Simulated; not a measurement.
A nudged elastic band was laid between two geometries of F2GeH6Si2 (11 atoms, charge 0, multiplicity 1).

Computed with RKS BLYP-D4/def2-SVP.

| Property | Result |
| --- | --- |
| movable images | 7 |
| climbing image | yes |
| spring | 5.0 eV/Å² |
| optimiser | quadratic models (default) |
| start path | through a guess of the saddle point |
| force threshold | 0.05 eV/Å |
| iteration limit | 60 |
| end points | relaxed |

Initial state:

```xyz
11
Properties=species:S:1:pos:R:3
F -1.527 1.600 -0.312
Ge -1.442 0.594 1.164
Si 0.444 -0.827 0.620
F -0.073 -2.394 0.533
Si 1.186 -0.066 -1.492
H -2.823 -0.118 1.280
H -1.244 1.600 2.338
H 1.506 -0.753 1.682
H 1.603 1.366 -1.344
H 2.361 -0.876 -1.960
H 0.074 -0.183 -2.487
```

Final state:

```xyz
11
Properties=species:S:1:pos:R:3
F -1.189 1.887 -0.070
Ge -1.285 0.712 1.275
Si 0.289 -0.962 0.507
F -0.517 -2.385 0.263
Si 1.131 -0.109 -1.531
H -2.775 0.265 1.350
H -0.888 1.514 2.552
H 1.361 -1.214 1.531
H 0.000 0.109 -2.488
H 1.819 1.190 -1.234
H 2.118 -1.065 -2.135
```

(1) What changes between the two ends?

(2) Give the energies along the band, and the barrier.

(3) What is the geometry of the highest image?

(4) What are the harmonic wavenumbers there?

Results:

(1) No bond is made or broken. The dihedral Ge2–Si3–Si5–H11 goes from -59 to -179°. The two ends are copies of one structure, up to a mirror image or an exchange of like atoms.

(2) The forces met the threshold. The highest image is number 4 of 0 to 8, 7.5 kJ/mol above the ends, which have the same energy within 2 meV. A vibrational analysis at the climbing image gives one clearly imaginary mode, 111i cm⁻¹: a first-order saddle point.

| image | path coordinate (Å) | energy (kJ/mol) | dihedral Ge2–Si3–Si5–H11 (°) |
| --- | --- | --- | --- |
| 0 | 0.00 | 0.0 | -59 |
| 1 | 0.67 | 0.8 | -70 |
| 2 | 1.34 | 3.4 | -87 |
| 3 | 2.01 | 6.4 | -104 |
| 4 | 2.68 | 7.5 | -120 |
| 5 | 3.40 | 6.5 | -139 |
| 6 | 4.11 | 4.0 | -158 |
| 7 | 4.82 | 1.3 | -173 |
| 8 | 5.53 | 0.0 | -179 |

(3) 
```xyz
11
Properties=species:S:1:pos:R:3
F -1.706 1.712 -0.120
Ge -1.345 0.684 1.290
Si 0.259 -0.927 0.452
F -0.565 -2.315 0.096
Si 1.258 -0.056 -1.522
H -2.711 0.089 1.746
H -0.781 1.653 2.375
H 1.263 -1.258 1.522
H 0.672 1.287 -1.830
H 2.742 0.076 -1.335
H 0.979 -1.003 -2.652
```

(4) 111i, 27, 80, 125, 155, 193, 302, 381, 436, 487, 490, 647, 650, 685, 750, 785, 822, 833, 865, 906, 919, 2012, 2039, 2112, 2152, 2167, 2186 cm⁻¹.

Time of the run: 4.9 min on 2 threads of Arm Neoverse V2 (shared host), peak memory 0.18 GiB.
